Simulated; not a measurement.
H6InN (SMILES N.[InH3]) moved off its minimum; all values from the program, cores frozen in correlated methods. Elements past Kr take the def2 small-core potentials, without spin–orbit coupling.
(charge 0, multiplicity 1)
```xyz
8

In    -0.3796    -0.1061     0.2004
H      0.5571    -0.7027     1.6186
H     -0.7609     1.6803     0.2809
H     -1.2414    -0.9012    -0.8795
N      1.6563     0.2556    -1.1911
H      1.3268     0.6830    -1.9491
H      2.0151    -0.6995    -1.2517
H      2.1799     0.6891    -0.7463
```

Problem. Give the forces (eV/Å), the total energy and the dipole at CCSD(T)/def2-TZVPPD.

Solution. 
```tsv
atom	Fx	Fy	Fz
In1	1.512	2.034	1.956
H2	-0.277	-0.015	-0.365
H3	0.105	-0.464	0.039
H4	-1.281	-1.468	-1.616
N5	-9.556	-11.990	-4.652
H6	-1.211	1.600	-3.975
H7	-0.392	0.598	-0.802
H8	11.100	9.705	9.415
```
Energy -247.4619 hartree, dipole 3.95 D.
